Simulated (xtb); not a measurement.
The xtb input:
```
$ xtb mol.xyz --gfn 2 --chrg 1 --opt vtight --json

# file mol.xyz
5

S      1.14083251    -0.27941016     0.62747717
S     -0.57575027     0.14392040    -0.47370006
H      1.95979797    -0.24791522    -0.45216399
H     -1.09600920     1.16843834     0.21760473
H     -1.44222393    -0.74093483     0.08717199
```

Q: What does this run give for the total energy at the end of the optimisation, HOMO-LUMO gap?

A: 
```yaml
total_energy_at_the_end_of_the_optimisation: -7.5323 Eh
HOMO-LUMO gap: 2.81 eV
```
